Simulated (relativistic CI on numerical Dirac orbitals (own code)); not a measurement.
Computed by Dirac-Coulomb-Breit CI, KLI orbitals optimised for each configuration, QED by a radiative potential, unscaled Slater integrals (own radial code, finite nucleus).

The strongest absorption lines from the ground level of an ion, among the configurations computed and to levels below about 22200 eV (vacuum wavelength in nm, gf): 0.06442 (0.44), 0.06932 (0.64), 0.06938 (1.1), 0.06940 (1.9), 0.07252 (0.59), 0.08539 (2.2), 0.08696 (0.26), 0.29760 (0.78).

(1) Which ion is it?
A. Rf XCVIII
B. Th LXXXIV
C. Th LXXXII
D. Bi LXXVII

Results:

(1) B. Th LXXXIV has 7 electrons and the ground level 2s2 2p3 2P°_3/2; the strongest line goes to 2s2 2p2 3d 2D_5/2. The pattern of lines fixes the number of electrons, and along that sequence the line energies rise steadily with the charge (about as its square where n changes within one kind of shell, about linearly where n is kept but much faster in heavy ions where fine structure, which grows about as Z⁴, sets the gap, and irregularly where shells cross), which fixes Z. Configurations outside the model, such as inner-shell arrays, can give stronger lines. At this charge energies of transitions that change n are usually good to better than 1 %, and those within a shell (Δn = 0) to a few per cent.

LS names give the leading component of a level, which can be under half, so a name can repeat, a term be missing and a line seem to break the LS rules.

Timing: the calculation behind this needed 1.4 s (wall time) on one thread (processor not recorded).
